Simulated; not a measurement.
Task: Mt, 109 electrons, occupied as [Rn] 5f14 6d7 7s2 (a chosen configuration; the ground configuration is not known). Calculated with a radial shooting solver on a logarithmic mesh with Libxc functionals: scalar-relativistic Kohn-Sham, PBEsol, spin-polarised, spherical densities, finite nucleus; open shells are filled with parallel spins first (spin-orbit coupling, left out, can overturn this in heavy ions); Fermi nuclear charge, rms radius 6.02 fm (estimated from 0.836 A^(1/3) + 0.57 fm); hard spherical wall at 20 bohr. Some entries of the table are withheld. Estimate them.

orbital  occ.  eigenvalue (hartree)  <r^2> (bohr^2)  <r> (bohr)
1s down     1             -6556.624       0.0001549     0.01033
1s up       1             -6556.624       0.0001549     0.01033
2s up       1             -1316.803        0.002260     0.04336
2s down     1             -1316.800        0.002260     0.04336
2p up       3             -1008.802        0.002286     0.04307
2p down     3             -1008.800        0.002286     0.04307
3s up       1             -350.0073         0.01465      0.1129
3s down     1             -350.0060         0.01465      0.1129
3p up       3             -267.4772         0.01721      0.1216
3p down     3             -267.4759         0.01721      0.1216
3d up       5             -214.3161         0.01464      0.1120
3d down     5             -214.3140         0.01464      0.1120
4s up       1             -98.18589         0.06559      0.2410
4s down     1             -98.18335         0.06559      0.2410
4p up       3             -71.44493         0.08176      0.2684
4p down     3             -71.44261         0.08175      0.2684
4d up       5             -51.20466         0.08816      0.2771
4d down     5             -51.20191         0.08816      0.2771
4f up       7             -31.97274         0.08041      0.2640
4f down     7             -31.97012         0.08041      0.2640
5s up       1             -24.58246          0.2560      0.4785
5s down     1             -24.57656          0.2560      0.4785
5p up       3             -15.75299          0.3404      0.5508
5p down     3             -15.74775          0.3404      0.5508
5d up       5              -8.49117          0.4429      0.6252
5d down     5              -8.48585          0.4425      0.6250
6s up       1              -4.12795           1.116       1.000
6s down     1              -4.10326           1.108      0.9973
6p up       3              -1.88090           1.786       1.262
5f up       7                   (1)          0.7077      0.7768
6p down     3              -1.83472           1.770       1.256
5f down     7                   (2)          0.7018      0.7741
7s up       1              -0.31762           7.964       2.651
7s down     1              -0.27387           8.523       2.735
6d up       5              -0.24235           4.557       1.966
6d down     2              -0.18537           4.862       2.016

Result: 
(1) 5f up eigenvalue (hartree): -1.83836
(2) 5f down eigenvalue (hartree): -1.82668

Time and hardware: the run behind this needed 0.4 s on one thread (processor not recorded).
